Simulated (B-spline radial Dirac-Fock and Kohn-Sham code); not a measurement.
**Relativistic shifts of the levels of Lr⁴⁴⁺**

System: Lr⁴⁴⁺, configuration [Kr] 4d10 4f13.

Both columns are ΔSCF binding energies of the configuration average from an atomic code on a B-spline grid: non-relativistic Hartree-Fock with a point nucleus, and Dirac-Fock with a finite nucleus and the Coulomb interaction alone, averaged over the two j levels with weights 2j+1.

| shell | Hartree-Fock (eV) | Dirac-Fock (eV) | shift (eV) | shift (%) |
| --- | --- | --- | --- | --- |
| 1s | 129386.7 | 155823.8 | +26437.12 | +20.43 |
| 2s | 24484.6 | 31988.6 | +7503.95 | +30.65 |
| 2p | 23804.1 | 26452.8 | +2648.65 | +11.13 |
| 3s | 7650.6 | 9655.3 | +2004.69 | +26.20 |
| 3p | 7312.4 | 8112.8 | +800.41 | +10.95 |
| 3d | 6689.7 | 6696.8 | +7.03 | +0.11 |
| 4s | 3174.9 | 3791.0 | +616.12 | +19.41 |
| 4p | 3010.7 | 3264.9 | +254.19 | +8.44 |
| 4d | 2707.3 | 2728.5 | +21.14 | +0.78 |
| 4f | 2291.4 | 2258.7 | -32.63 | -1.42 |

Relativity binds 1s, 2s, 2p, 3s, 3p, 3d, 4s, 4p, 4d more strongly, among those listed most of all 2s in relative terms, and 4f more weakly, because the contracted s and p shells screen the nucleus better.

Values without a named source are computed, but for edge energies of neutral atoms, which are taken from tables.
